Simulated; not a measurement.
# What each rung costs, and what it gives

Saddle point of CH6ClFSi, closed shell (CH₅ClSi ([CH3][SiH2][Cl]) + HF → SiH₂ClF ([F][SiH2][Cl]) + CH₄; bonds formed: Si1–F7, C2–H6; bonds broken: Si1–C2, H6–F7), PBE0-D4/def2-TZVP structure:

| atom | x (Å) | y (Å) | z (Å) |
| --- | --- | --- | --- |
| Si1 | -0.4685 | -0.8641 | -0.2054 |
| C2 | 0.4398 | 1.0001 | 0.0764 |
| H3 | 0.3803 | -1.9112 | -0.7915 |
| H4 | -1.7146 | -1.0920 | 0.5397 |
| Cl5 | -1.3377 | -0.1564 | -2.0086 |
| H6 | 0.5915 | 0.0263 | 0.9145 |
| F7 | 0.4767 | -1.1030 | 1.4290 |
| H8 | 1.0983 | 1.4300 | 0.8509 |
| H9 | -0.4552 | 1.6175 | 0.0551 |
| H10 | 0.9893 | 1.0528 | -0.8604 |

Barriers are electronic and count from the start structure reached by relaxing down the imaginary mode.

Computed with an electronic-structure code (basis: as named in each row); correlated methods freeze the cores. B3LYP uses VWN-RPA correlation. Extrapolation: Hartree–Fock as exp(−7.88 √X), correlation as X^−2.97.

Times are rough, for one single point on 4 threads of a shared host (AMD EPYC).

The estimate by CCSD(T) at an estimated basis limit (MP2 extrapolated from triple and quadruple zeta, plus CCSD(T) − MP2 in triple zeta) is 37.45 kcal/mol.

| method | basis | time (s) | barrier (kcal/mol) | method less estimate |
| --- | --- | --- | --- | --- |
| HF | STO-3G | under 1 | 86.63 | 49.18 |
| PBE-D4 | STO-3G | under 1 | 27.78 | -9.67 |
| SPW92 | def2-SVP | under 1 | 17.65 | -19.80 |
| B3LYP-D4 | 6-31G | 1 | 35.31 | -2.14 |
| PBE-D4 | def2-SVP | 1 | 26.22 | -11.23 |
| PBE0-D4 | def2-SVP | 2 | 31.20 | -6.26 |
| SPW92 | def2-TZVPP | 2 | 21.10 | -16.35 |
| BLYP-D4 | def2-TZVPP | 3 | 33.67 | -3.78 |
| PBE-D4 | def2-TZVPP | 3 | 29.54 | -7.92 |
| B3LYP-D4 | def2-TZVPP | 4 | 36.32 | -1.13 |
| BHLYP-D4 | def2-TZVPP | 4 | 40.67 | 3.22 |
| r2SCAN-D4 | def2-TZVPP | 5 | 31.43 | -6.02 |
| CAM-B3LYP-D4 | def2-TZVPP | 5 | 35.86 | -1.59 |
| PBE0-D4 | def2-TZVPP | 5 | 33.58 | -3.88 |
| wB97M-V | def2-SVP | 6 | 31.68 | -5.77 |
| CCSD(T) | def2-SVP | 6 | 40.38 | 2.93 |
| RPA on PBE | def2-TZVPP | 6 | 37.75 | 0.30 |
| r2SCAN0-D4 | def2-TZVPP | 6 | 34.49 | -2.97 |
| B2PLYP | def2-TZVPP | 7 | 37.22 | -0.23 |
| PBE-QIDH | def2-TZVPP | 7 | 36.06 | -1.39 |
| wB97X-V | def2-TZVPP | 8 | 35.61 | -1.84 |
| B97M-V | def2-TZVPP | 9 | 36.50 | -0.96 |
| wB97M-V | def2-TZVPP | 10 | 34.55 | -2.91 |
| MP2 | def2-QZVPP | 33 | 35.76 | -1.69 |
| CCSD(T) | def2-TZVPP | 140 | 38.29 | 0.84 |

All methods are single points on the PBE0-D4 structures.

The T1 diagnostic stays at or below 0.011.

Labels in which every atom is bracketed show which atoms are joined, not bond orders.
